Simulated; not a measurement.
```yaml
crystal:
  periodic: [false, false, false]
  atoms:
    - {symbol: Ga, position_ang: [1.151870, 2.189251, -1.028151]}
    - {symbol: Ga, position_ang: [0.303687, -2.624803, -0.440956]}
    - {symbol: Ga, position_ang: [0.348830, -1.374059, 2.273015]}
    - {symbol: Ga, position_ang: [-1.804310, 1.809640, -0.803889]}
    - {symbol: P, position_ang: [1.593419, -0.068976, 0.005240]}
    - {symbol: P, position_ang: [-0.020042, 0.923674, 1.299965]}
    - {symbol: P, position_ang: [-0.067446, -0.387702, -1.545529]}
    - {symbol: P, position_ang: [-1.505998, -0.467006, 0.240306]}
basis:
  gaussian: {orbitals: def2-TZVPD}
total_charge: -1
magnetization: {spin_polarized: true, initial_magnetization: 1}
hamiltonian: {xc: pbe0, dispersion: d4}
scf: {omitted_lower_state_checks: [starts]}
output: {orbitals: {seedname: orbitals}}
```

```sh
$ dft run in.yaml --threads 4 --pin off --events-out ev --progress --plain --max-ram 4787MiB
```

Question: Does this run fit into the memory that it is given?

Answer: No. It has 388 basis functions, and the program plans for 7 GiB where 5 GiB are given.

The PBE0-D4/def2-TZVPD single point behind this (8 atoms in its input) lasted 9 s of wall time on 4 threads of Arm Neoverse V2. The host was shared, and the program was a development build.
